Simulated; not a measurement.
Input (B3LYP-D3(BJ)/def2-TZVP):

Input:
```yaml
crystal:
  periodic: [false, false, false]
  atoms:
    - {symbol: C, position_ang: [1.29847246, -0.08974165, 0.01946804]}
    - {symbol: C, position_ang: [-0.16194709, -0.05595321, 0.09109476]}
    - {symbol: C, position_ang: [-1.27135296, 0.54312962, 0.50100431]}
    - {symbol: C, position_ang: [-1.42117484, -0.69052544, -0.29227141]}
    - {symbol: H, position_ang: [1.66445337, -1.00029042, 0.49577166]}
    - {symbol: H, position_ang: [1.61717315, -0.11483191, -1.02327351]}
    - {symbol: H, position_ang: [1.74024498, 0.77438026, 0.51413414]}
    - {symbol: H, position_ang: [-1.73859534, 1.36201428, 0.99128986]}
    - {symbol: H, position_ang: [-1.84232895, -0.79060891, -1.28089194]}
basis:
  gaussian:
    orbitals: def2-TZVP
hamiltonian:
  xc: b3lyp
  dispersion: d3bj
magnetization: {spin_polarized: true, initial_magnetization: 1}
relax: {f_tol: 0.002, max_steps: 150}
```

Output:

```
Functional definition: B3LYP
integrals: 0.05 GiB planned
940 factors; their error is unknown
mean field: 0.73 GiB planned
mean field evaluation 1: about -4218.4013 eV, gradient 4.2e1 eV
mean field evaluation 2: about -4215.2177 eV, gradient 4.8e1 eV
mean field evaluation 4: about -4226.9081 eV, gradient 4.6e0 eV
mean field evaluation 8: about -4227.0031 eV, gradient 4.5e-2 eV
mean field evaluation 16: about -4226.9897 eV, gradient 9.1e-4 eV
mean field -4226.98974891 eV, -155.3390081160 hartree, gradient 3.0e-5 eV, S^2 0.753802; 0 other end points of the search recorded, 0 dependent functions left out
the calculation of the forces begins
reference -4226.99000099 eV, -155.3390173796 hartree; 15, 14 occupied and 139, 140 virtual orbitals, 940 factors
relax step   1: F+E_penalty+E_count = -4227.24382647 eV  Δ(F+E_penalty+E_count) = +0.000e0 eV  max|allowed force component| = 1.229e0 eV/Å  Δτ_max = 0.0000 Å  (35 SCF iters, accepted)
these checks for a lower state are left out or cut short: starts, cluster_reference, orbital_swaps, neighbouring_geometries, increment
integrals: 0.05 GiB planned
940 factors; their error is unknown
mean field: 0.73 GiB planned
mean field -4227.00893316 eV, -155.3397131241 hartree, gradient 2.6e-5 eV, S^2 0.753718; 0 other end points of the search recorded, 0 dependent functions left out
the calculation of the forces begins
reference -4227.00918563 eV, -155.3397224021 hartree; 15, 14 occupied and 139, 140 virtual orbitals, 940 factors
relax step   2: F+E_penalty+E_count = -4227.26277116 eV  Δ(F+E_penalty+E_count) = -1.894e-2 eV  max|allowed force component| = 4.064e-1 eV/Å  Δτ_max = 0.0199 Å  (37 SCF iters, accepted)
these checks for a lower state are left out or cut short: starts, cluster_reference, orbital_swaps, neighbouring_geometries, increment
integrals: 0.05 GiB planned
940 factors; their error is unknown
mean field: 0.73 GiB planned
mean field evaluation 32: about -4227.0126 eV, gradient 3.7e-1 eV
mean field -4227.01302747 eV, -155.3398635872 hartree, gradient 1.9e-5 eV, S^2 0.753665; 0 other end points of the search recorded, 0 dependent functions left out
the calculation of the forces begins
reference -4227.01327993 eV, -155.3398728649 hartree; 15, 14 occupied and 139, 140 virtual orbitals, 940 factors
relax step   3: F+E_penalty+E_count = -4227.26678482 eV  Δ(F+E_penalty+E_count) = -4.014e-3 eV  max|allowed force component| = 7.136e-2 eV/Å  Δτ_max = 0.0212 Å  (37 SCF iters, accepted)
these checks for a lower state are left out or cut short: starts, cluster_reference, orbital_swaps, neighbouring_geometries, increment
integrals: 0.05 GiB planned
940 factors; their error is unknown
mean field: 0.73 GiB planned
mean field -4227.01341235 eV, -155.3398777313 hartree, gradient 1.7e-5 eV, S^2 0.753663; 0 other end points of the search recorded, 0 dependent functions left out
the calculation of the forces begins
reference -4227.01366470 eV, -155.3398870050 hartree; 15, 14 occupied and 139, 140 virtual orbitals, 940 factors
relax step   4: F+E_penalty+E_count = -4227.26715403 eV  Δ(F+E_penalty+E_count) = -3.692e-4 eV  max|allowed force component| = 4.506e-2 eV/Å  Δτ_max = 0.0095 Å  (37 SCF iters, accepted)
these checks for a lower state are left out or cut short: starts, cluster_reference, orbital_swaps, neighbouring_geometries, increment
integrals: 0.05 GiB planned
940 factors; their error is unknown
mean field: 0.73 GiB planned
mean field -4227.01362295 eV, -155.3398854705 hartree, gradient 1.7e-5 eV, S^2 0.753663; 0 other end points of the search recorded, 0 dependent functions left out
the calculation of the forces begins
reference -4227.01387521 eV, -155.3398947411 hartree; 15, 14 occupied and 139, 140 virtual orbitals, 940 factors
relax step   5: F+E_penalty+E_count = -4227.26736638 eV  Δ(F+E_penalty+E_count) = -2.124e-4 eV  max|allowed force component| = 9.167e-3 eV/Å  Δτ_max = 0.0137 Å  (38 SCF iters, accepted)
these checks for a lower state are left out or cut short: starts, cluster_reference, orbital_swaps, neighbouring_geometries, increment
integrals: 0.05 GiB planned
940 factors; their error is unknown
mean field: 0.73 GiB planned
mean field -4227.01367487 eV, -155.3398873787 hartree, gradient 1.8e-5 eV, S^2 0.753661; 0 other end points of the search recorded, 0 dependent functions left out
the calculation of the forces begins
reference -4227.01392715 eV, -155.3398966499 hartree; 15, 14 occupied and 139, 140 virtual orbitals, 940 factors
relax step   6: F+E_penalty+E_count = -4227.26741234 eV  Δ(F+E_penalty+E_count) = -4.596e-5 eV  max|allowed force component| = 7.325e-3 eV/Å  Δτ_max = 0.0074 Å  (39 SCF iters, accepted)
these checks for a lower state are left out or cut short: starts, cluster_reference, orbital_swaps, neighbouring_geometries, increment
integrals: 0.05 GiB planned
940 factors; their error is unknown
mean field: 0.73 GiB planned
mean field evaluation 64: about -4227.0136 eV, gradient 1.6e-5 eV
mean field -4227.01358004 eV, -155.3398838938 hartree, gradient 1.6e-5 eV, S^2 0.753663; 0 other end points of the search recorded, 0 dependent functions left out
the calculation of the forces begins
reference -4227.01383237 eV, -155.3398931666 hartree; 15, 14 occupied and 139, 140 virtual orbitals, 940 factors
relax step   7: F+E_penalty+E_count = -4227.26736927 eV  Δ(F+E_penalty+E_count) = +4.307e-5 eV  max|allowed force component| = 2.600e-2 eV/Å  Δτ_max = 0.0106 Å  (37 SCF iters, rejected (line search))
these checks for a lower state are left out or cut short: starts, cluster_reference, orbital_swaps, neighbouring_geometries, increment
integrals: 0.05 GiB planned
940 factors; their error is unknown
mean field: 0.73 GiB planned
mean field -4227.01368888 eV, -155.3398878935 hartree, gradient 1.8e-5 eV, S^2 0.753661; 0 other end points of the search recorded, 0 dependent functions left out
the calculation of the forces begins
reference -4227.01394120 eV, -155.3398971661 hartree; 15, 14 occupied and 139, 140 virtual orbitals, 940 factors
relax step   8: F+E_penalty+E_count = -4227.26743855 eV  Δ(F+E_penalty+E_count) = -2.621e-5 eV  max|allowed force component| = 2.393e-3 eV/Å  Δτ_max = 0.0051 Å  (39 SCF iters, accepted)
these checks for a lower state are left out or cut short: starts, cluster_reference, orbital_swaps, neighbouring_geometries, increment
integrals: 0.05 GiB planned
940 factors; their error is unknown
mean field: 0.73 GiB planned
mean field -4227.01369444 eV, -155.3398880978 hartree, gradient 1.8e-5 eV, S^2 0.753660; 0 other end points of the search recorded, 0 dependent functions left out
the calculation of the forces begins
reference -4227.01394676 eV, -155.3398973706 hartree; 15, 14 occupied and 139, 140 virtual orbitals, 940 factors
relax step   9: F+E_penalty+E_count = -4227.26744447 eV  Δ(F+E_penalty+E_count) = -5.918e-6 eV  max|allowed force component| = 3.802e-3 eV/Å  Δτ_max = 0.0055 Å  (38 SCF iters, accepted)
these checks for a lower state are left out or cut short: starts, cluster_reference, orbital_swaps, neighbouring_geometries, increment
integrals: 0.05 GiB planned
940 factors; their error is unknown
mean field: 0.73 GiB planned
mean field -4227.01369604 eV, -155.3398881568 hartree, gradient 1.8e-5 eV, S^2 0.753661; 0 other end points of the search recorded, 0 dependent functions left out
the calculation of the forces begins
reference -4227.01394837 eV, -155.3398974296 hartree; 15, 14 occupied and 139, 140 virtual orbitals, 940 factors
relax step  10: F+E_penalty+E_count = -4227.26744518 eV  Δ(F+E_penalty+E_count) = -7.153e-7 eV  max|allowed force component| = 1.057e-3 eV/Å  Δτ_max = 0.0004 Å  (38 SCF iters, accepted)
integrals: 0.05 GiB planned
940 factors; their error is unknown
mean field: 0.73 GiB planned
mean field evaluation 96: about -4226.9332 eV, gradient 4.6e0 eV
mean field -4227.01369604 eV, -155.3398881568 hartree, gradient 1.8e-5 eV, S^2 0.753661; 1 other end points of the search recorded, 0 dependent functions left out
the calculation of the forces begins
reference -4227.01394837 eV, -155.3398974296 hartree; 15, 14 occupied and 139, 140 virtual orbitals, 940 factors
Total energy: -4227.26769751 eV, -155.3492225384 hartree
Atom 0 at     1.297448    -0.085116     0.021388 Å, force    -0.000142     0.000345     0.000233 eV/Å
Atom 1 at    -0.170415    -0.029229     0.081390 Å, force    -0.001053    -0.000609     0.000533 eV/Å
Atom 2 at    -1.272596     0.565761     0.469774 Å, force     0.001057     0.000076    -0.000249 eV/Å
Atom 3 at    -1.414573    -0.680613    -0.275662 Å, force     0.000236     0.000178     0.000124 eV/Å
Atom 4 at     1.647267    -1.029736     0.447313 Å, force    -0.000333     0.000108    -0.000104 eV/Å
Atom 5 at     1.632568    -0.066842    -1.018931 Å, force     0.000505    -0.000157    -0.000585 eV/Å
Atom 6 at     1.760711     0.741783     0.559508 Å, force     0.000223     0.000210     0.000185 eV/Å
Atom 7 at    -1.744827     1.380191     0.990453 Å, force    -0.000269     0.000009     0.000152 eV/Å
Atom 8 at    -1.850640    -0.858625    -1.258907 Å, force    -0.000224    -0.000161    -0.000289 eV/Å
Dipole moment:     0.297223     0.252358    -0.010002 e Å
```
